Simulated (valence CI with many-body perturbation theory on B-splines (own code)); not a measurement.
## E1 line list for Cn99+

Computed by relativistic CI+MBPT: three valence electrons over a frozen Dirac-Fock core [Ne], radial functions for each j: 11 s, 11 p, 10 d, 8 f, 5 g, 2 h, with the one-electron correlation potential Σ1 (screened to all orders), the two-electron term Σ2, the three-electron term Σ3, Breit, model QED; selected single and double excitations, second order for the rest, scaled by the run's own slope (own B-spline code, finite nucleus).

No measured spectrum was set against this ion. As an estimate, large intervals hold to a few tenths of a per cent, small ones and those within an open d or f shell to about a per cent. The start configuration was taken from a lighter ion of the sequence.

Lines 201 to 250 of 575 in falling wavelength, among levels below 11639 eV, chosen from the strongest by gf and those to the six lowest levels. Wavelengths and rates use the calculated energies. Electric multipoles are in the length gauge with retardation, E1 and E2 with the static RPA response of the core. Weak lines are less certain than strong ones. Lines between different terms over intervals too small for the method are left out, as are lines whose strength nearly cancels. The highest levels of a list are the least certain.

Levels are named by their leading jj configuration (3d3/2^4 stands for four electrons in 3d with j = 3/2), which in mixed levels can hold well under half, so a name can repeat and another be missing. Letters in brackets count levels of one name in rising energy.

```
λ vac (Å)                          Upper                          Lower   A (s⁻¹)  S (a.u.) with core polarisation  S without
    3.728     (3s 3p3/2 3d3/2) J=5/2 [a]     (3s 3p1/2 3p3/2) J=3/2 [b]  3.04e+13                         4.67e-03   4.71e-03
    3.728      (3p3/2 3d5/2^2) J=5/2 [a]             (3s 3d5/2^2) J=5/2  5.42e+13                         8.32e-03   8.40e-03
    3.727  (3p3/2 3d3/2 3d5/2) J=5/2 [c]     (3s 3d3/2 3d5/2) J=3/2 [b]  4.14e+13                         6.35e-03   6.41e-03
    3.726  (3p1/2 3p3/2 3d5/2) J=5/2 [a]     (3s 3p1/2 3d5/2) J=5/2 [b]  3.39e+13                         5.20e-03   5.25e-03
    3.725      (3p3/2 3d5/2^2) J=7/2 [a]             (3s 3d5/2^2) J=5/2  1.02e+14                         2.09e-02   2.11e-02
    3.724     (3s 3p3/2 3d5/2) J=3/2 [a]             (3s^2 3d5/2) J=5/2  1.61e+13                         1.65e-03   1.66e-03
    3.723      (3p1/2 3p3/2 3d5/2) J=9/2         (3s 3p1/2 3d5/2) J=7/2  3.96e+13                         1.01e-02   1.02e-02
    3.723          (3p3/2^2 3d3/2) J=5/2     (3s 3p3/2 3d3/2) J=3/2 [b]  1.58e+14                         2.41e-02   2.43e-02
    3.722         (3p3/2 3d5/2^2) J=11/2             (3s 3d5/2^2) J=9/2  1.36e+14                         4.14e-02   4.19e-02
    3.720          (3p1/2 3d3/2^2) J=5/2          (3p1/2^2 3d3/2) J=3/2  3.52e+13                         5.37e-03   5.43e-03
    3.720  (3p1/2 3p3/2 3d3/2) J=5/2 [a]         (3s 3p1/2 3d3/2) J=5/2  1.93e+13                         2.94e-03   2.97e-03
    3.720          (3p3/2^2 3d3/2) J=1/2     (3s 3p3/2 3d3/2) J=3/2 [b]  3.19e+13                         1.62e-03   1.64e-03
    3.720  (3p3/2 3d3/2 3d5/2) J=7/2 [b]         (3s 3d3/2 3d5/2) J=9/2  2.45e+13                         4.99e-03   5.04e-03
    3.718  (3p3/2 3d3/2 3d5/2) J=3/2 [b]     (3s 3d3/2 3d5/2) J=3/2 [b]  3.97e+13                         4.03e-03   4.07e-03
    3.718      (3p3/2^2 3d3/2) J=3/2 [b]     (3s 3p3/2 3d3/2) J=1/2 [b]  1.61e+14                         1.63e-02   1.65e-02
    3.717          (3p3/2 3d5/2^2) J=1/2             (3s 3d5/2^2) J=3/2  1.42e+14                         7.20e-03   7.28e-03
    3.717      (3p3/2 3d5/2^2) J=3/2 [a]             (3s 3d5/2^2) J=1/2  7.22e+13                         7.32e-03   7.39e-03
    3.716      (3d3/2^2 3d5/2) J=5/2 [a]  (3p1/2 3d3/2 3d5/2) J=3/2 [b]  1.40e+13                         2.13e-03   2.16e-03
    3.716  (3p3/2 3d3/2 3d5/2) J=3/2 [c]         (3s 3d3/2 3d5/2) J=1/2  8.18e+13                         8.28e-03   8.37e-03
    3.714  (3p3/2 3d3/2 3d5/2) J=7/2 [a]     (3s 3d3/2 3d5/2) J=5/2 [a]  7.57e+13                         1.53e-02   1.55e-02
    3.714      (3p3/2^2 3d5/2) J=5/2 [a]     (3s 3p3/2 3d5/2) J=3/2 [b]  1.17e+14                         1.78e-02   1.80e-02
    3.714      (3p3/2 3d3/2^2) J=3/2 [b]             (3s 3d3/2^2) J=1/2  1.88e+14                         1.90e-02   1.92e-02
    3.712  (3p3/2 3d3/2 3d5/2) J=7/2 [c]     (3s 3d3/2 3d5/2) J=5/2 [b]  5.24e+13                         1.06e-02   1.07e-02
    3.710  (3p3/2 3d3/2 3d5/2) J=5/2 [c]     (3s 3d3/2 3d5/2) J=5/2 [b]  3.60e+13                         5.44e-03   5.50e-03
    3.707          (3p1/2 3p3/2^2) J=3/2     (3s 3p1/2 3p3/2) J=3/2 [b]  1.47e+13                         1.48e-03   1.49e-03
    3.706          (3p3/2 3d3/2^2) J=5/2  (3p1/2 3p3/2 3d3/2) J=3/2 [b]  1.59e+14                         2.39e-02   2.42e-02
    3.705     (3s 3p3/2 3d3/2) J=3/2 [b]             (3s^2 3d3/2) J=3/2  5.63e+13                         5.66e-03   5.71e-03
    3.704          (3d3/2^2 3d5/2) J=3/2  (3p1/2 3d3/2 3d5/2) J=3/2 [b]  7.34e+13                         7.36e-03   7.45e-03
    3.704  (3p3/2 3d3/2 3d5/2) J=9/2 [b]     (3s 3d3/2 3d5/2) J=7/2 [b]  1.36e+14                         3.40e-02   3.44e-02
    3.704          (3p3/2 3d3/2^2) J=1/2  (3p1/2 3p3/2 3d3/2) J=3/2 [b]  8.75e+13                         4.39e-03   4.43e-03
    3.703  (3p3/2 3d3/2 3d5/2) J=5/2 [a]     (3s 3d3/2 3d5/2) J=3/2 [a]  4.82e+13                         7.25e-03   7.33e-03
    3.703          (3p3/2^2 3d5/2) J=3/2     (3s 3p3/2 3d5/2) J=5/2 [b]  9.09e+13                         9.11e-03   9.21e-03
    3.703  (3p1/2 3p3/2 3d5/2) J=5/2 [b]         (3s 3p1/2 3d5/2) J=3/2  2.87e+13                         4.31e-03   4.36e-03
    3.702  (3p1/2 3p3/2 3d3/2) J=3/2 [a]         (3s 3p1/2 3d3/2) J=5/2  3.53e+13                         3.53e-03   3.57e-03
    3.702  (3p3/2 3d3/2 3d5/2) J=5/2 [b]     (3s 3d3/2 3d5/2) J=7/2 [a]  1.29e+13                         1.94e-03   1.96e-03
    3.701  (3p3/2 3d3/2 3d5/2) J=5/2 [b]     (3s 3d3/2 3d5/2) J=3/2 [a]  6.23e+13                         9.36e-03   9.46e-03
    3.701  (3p3/2 3d3/2 3d5/2) J=1/2 [a]     (3s 3d3/2 3d5/2) J=3/2 [a]  7.37e+13                         3.69e-03   3.73e-03
    3.701     (3s 3p3/2 3d3/2) J=5/2 [a]         (3s 3p1/2 3p3/2) J=5/2  5.46e+12                         8.20e-04   8.26e-04
    3.700  (3p3/2 3d3/2 3d5/2) J=3/2 [c]     (3s 3d3/2 3d5/2) J=3/2 [b]  7.81e+13                         7.81e-03   7.89e-03
    3.700          (3p3/2^2 3d5/2) J=3/2     (3s 3p3/2 3d5/2) J=3/2 [b]  8.58e+13                         8.58e-03   8.67e-03
    3.700      (3p3/2^2 3d3/2) J=3/2 [b]     (3s 3p3/2 3d3/2) J=5/2 [c]  1.17e+14                         1.17e-02   1.19e-02
    3.699          (3p3/2^2 3d5/2) J=7/2     (3s 3p3/2 3d5/2) J=7/2 [a]  7.57e+13                         1.51e-02   1.53e-02
    3.699  (3p3/2 3d3/2 3d5/2) J=1/2 [b]         (3s 3d3/2 3d5/2) J=1/2  1.72e+14                         8.60e-03   8.70e-03
    3.699          (3p3/2^2 3d5/2) J=9/2     (3s 3p3/2 3d5/2) J=7/2 [a]  1.49e+13                         3.72e-03   3.76e-03
    3.698  (3p1/2 3p3/2 3d5/2) J=5/2 [b]     (3s 3p1/2 3d5/2) J=5/2 [b]  1.57e+13                         2.36e-03   2.38e-03
    3.698  (3p3/2 3d3/2 3d5/2) J=3/2 [a]  (3p1/2 3p3/2 3d5/2) J=3/2 [b]  3.04e+13                         3.03e-03   3.06e-03
    3.698  (3p1/2 3p3/2 3d5/2) J=7/2 [a]     (3s 3p1/2 3d5/2) J=5/2 [a]  8.44e+13                         1.69e-02   1.70e-02
    3.698                (3p3/2^3) J=3/2             (3s 3p3/2^2) J=3/2  2.87e+14                         2.86e-02   2.89e-02
    3.697     (3s 3p1/2 3p3/2) J=3/2 [b]             (3s^2 3p1/2) J=1/2  2.45e+13                         2.45e-03   2.47e-03
    3.697  (3p3/2 3d3/2 3d5/2) J=7/2 [c]         (3s 3d3/2 3d5/2) J=9/2  1.38e+13                         2.76e-03   2.79e-03
```

Time and hardware: the calculation behind this took 93 s (wall time) on one thread of Intel Xeon Platinum 8259CL (Skylake/Cascade Lake). The host was shared with other jobs, which can slow a run.
